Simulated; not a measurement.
Reaction (silylene formation by 1,1-elimination): `C[SiH](F)OCF` → `COCF` + `F[SiH]`

Calculated with an electronic-structure code (gas phase, PBE0-D4/def2-TZVP geometries, no zero-point term in ΔE). CCSD(T)/CBS adds triple-zeta CCSD(T) − MP2 to the extrapolated MP2 energy (def2 sets, frozen cores). This one scheme is used for every species. DFT in def2-TZVPP. B3LYP here is the variant with VWN-RPA as its local correlation; programs differ in this. HSE06 is defined as in plane-wave codes. Each species was taken in one conformer, which may not be the lowest.

```csv
level,ΔE (kcal/mol),difference from CCSD(T)/CBS
LDA (SPW92),99.5,2.3
PBE-D4,92.9,-4.3
BLYP-D4,89.8,-7.4
r2SCAN-D4,101.4,4.2
B97M-V,96.7,-0.5
PBE0-D4,97.5,0.3
B3LYP-D4,94.3,-2.9
r2SCAN0-D4,103.1,5.9
HSE06-D4,97.4,0.2
BHLYP-D4,99.2,2.0
CAM-B3LYP-D4,96.8,-0.4
ωB97M-V,95.2,-2.0
B2PLYP,94.8,-2.4
PBE-QIDH,100.9,3.7
revPBE,86.5,-10.7
BLYP,85.1,-12.1
r2SCAN,100.8,3.6
PBE0,95.5,-1.7
B3LYP,90.7,-6.5
r2SCANh,101.5,4.3
r2SCAN0,102.4,5.2
HSE06,95.5,-1.7
BHLYP,96.2,-1.0
CAM-B3LYP,94.8,-2.4
LC-ωPBE,99.4,2.2
RPA@PBE/def2-TZVPP,88.7,-8.5
HF/def2-SVP,90.5,-6.7
MP2/def2-SVP,95.1,-2.1
CCSD/def2-SVP,88.3,-8.9
CCSD(T)/def2-SVP,88.2,-9.0
HF/def2-TZVPP,94.7,-2.5
SCS-MP2/def2-TZVPP,97.2,0.0
CCSD/def2-TZVPP,95.0,-2.2
CCSD(T)/def2-TZVPP,95.2,-2.0
HF/def2-QZVPP,94.9,-2.3
MP2/def2-QZVPP,102.1,4.9
SCS-MP2/def2-QZVPP,98.5,1.3
HF/CBS(def2),94.9,-2.3
MP2/CBS(def2),103.0,5.8
CCSD/CBS(def2),97.0,-0.2
CCSD(T)/CBS,97.2,0
```

Largest T1 diagnostic among the species: 0.015.

At CCSD(T), def2-SVP lies −9.0 kcal/mol from the extrapolated value and def2-TZVPP −2.0 kcal/mol. From r2SCAN to r2SCAN0 (25 % exact exchange), in def2-TZVPP and without D4, ΔE moves by +1.6 kcal/mol.

CCSD(T)/CBS has its own doubt, a few kJ/mol and more with outer-core shells, so smaller differences from it don't rank the levels.

Wall times of runs on species here (3 to 12 atoms): BLYP-D4/def2-TZVPP single point (3 runs), 0.4 to 2.1 s each; B3LYP-D4/def2-TZVPP single point (3 runs), 0.5 to 4.4 s each; B97M-V/def2-TZVPP single point (3 runs), 1.2 to 9.5 s each; PBE0-D4/def2-TZVP vibrational analysis (3 runs), 3.7 s to 2.9 min each. They ran on 2 to 4 threads of Arm Neoverse V1 or Arm Neoverse V2 (where recorded). Some hosts were shared, so the times are rough. The program was a development build.
